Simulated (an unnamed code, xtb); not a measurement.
**Two structures of CH3F3InN**

Structure X is `C=[NH+][In-]([F])([F])[F]`, a singlet and structure Y is a singlet given by its coordinates. Both are gas-phase species (loosely bound parts included), relaxed with PBE0-D3(BJ)/def2-SVP.

X (Å):

```xyz
9

C    -2.4743    0.1184   -1.2762
F    -3.9954    0.7562    1.1218
F    -1.0383    0.5052    2.6893
F    -2.9283   -2.2312    2.2152
In   -2.5075   -0.3802    1.7560
N    -1.7970   -0.4992   -0.3971
H    -2.2003    0.1122   -2.3411
H    -3.3613    0.6708   -0.9329
H    -0.9769   -1.0064   -0.7351
```

Y (Å):

```json
{"atom": "C", "x (Å)": "-1.0272", "y (Å)": "0.2827", "z (Å)": "1.6788"}
{"atom": "F", "x (Å)": "1.6831", "y (Å)": "1.7710", "z (Å)": "2.6244"}
{"atom": "F", "x (Å)": "-2.2980", "y (Å)": "0.1391", "z (Å)": "1.9998"}
{"atom": "F", "x (Å)": "1.7236", "y (Å)": "-0.4516", "z (Å)": "2.2693"}
{"atom": "In", "x (Å)": "1.9595", "y (Å)": "1.3587", "z (Å)": "0.4734"}
{"atom": "N", "x (Å)": "-0.6338", "y (Å)": "0.9840", "z (Å)": "0.7150"}
{"atom": "H", "x (Å)": "1.7163", "y (Å)": "0.5292", "z (Å)": "2.6580"}
{"atom": "H", "x (Å)": "-1.3946", "y (Å)": "1.4406", "z (Å)": "0.2056"}
{"atom": "H", "x (Å)": "-0.3354", "y (Å)": "-0.2781", "z (Å)": "2.3203"}
```

Close contacts (Å): C1–F3 1.32, C1–N6 1.26, F2–In5 2.21, F4–In5 2.56, In5–N6 2.63, C1–H9 1.10, F4–H7 1.06, In5–H7 2.35, N6–H8 1.02.

Estimate which is lower in electronic energy at CCSD(T)/def2-SVP + ΔMP2/def2-TZVPP, and by roughly how much.

The CCSD(T)/def2-SVP + ΔMP2/def2-TZVPP calculation puts structure X lower, by 32.4 kJ/mol.

The same difference at several levels:

```
                             level              geometry  E(Y) − E(X) (kJ/mol)  departure from the last row (kJ/mol)  job, with rough time for the two
              PBE0-D3(BJ)/def2-SVP  PBE0-D3(BJ)/def2-SVP                   −14.5                                 −46.9             optimisation, 2.6 min
                       HF/def2-SVP  PBE0-D3(BJ)/def2-SVP                   +70.9                                 +38.5           part of the CCSD(T) run
                      MP2/def2-SVP  PBE0-D3(BJ)/def2-SVP                   +69.5                                 +37.1           part of the CCSD(T) run
                  CCSD(T)/def2-SVP  PBE0-D3(BJ)/def2-SVP                   +50.7                                 +18.4                      single point
CCSD(T)/def2-SVP + ΔMP2/def2-TZVPP  PBE0-D3(BJ)/def2-SVP                   +32.4                                                      single point, 78 s
```

PBE0-D3(BJ)/def2-SVP puts the two in the other order. The largest departure from CCSD(T)/def2-SVP + ΔMP2/def2-TZVPP is that of PBE0-D3(BJ)/def2-SVP, 46.9 kJ/mol. Levels run at GFN2-xTB geometries aren't shown. The last row adds to CCSD(T) the change of the MP2 difference between the two basis sets, here −18.4 kJ/mol, a large step that makes the value less sure.

With harmonic frequencies from PBE0-D3(BJ)/def2-SVP (ideal gas, rigid rotor, one conformer each, 298.15 K, 1 atm): on the last row, ΔE + ΔZPE = +30.8 kJ/mol. A mode under 50 cm⁻¹ makes harmonic enthalpies and free energies unreliable, so none is given.

The correlated steps freeze 9 core orbitals; the filled d shell of In is correlated, in a basis made for valence electrons. Atoms past krypton carry core potentials in the def2 sets and no spin–orbit term is included. Codes used: unnamed code; the last row on 2 threads of Arm Neoverse V1 on a shared host.

Timing: 14 timed runs behind this (inputs of 9 atoms), on 2 threads of Arm Neoverse V1. The machines were shared, and the unnamed code was a development build.
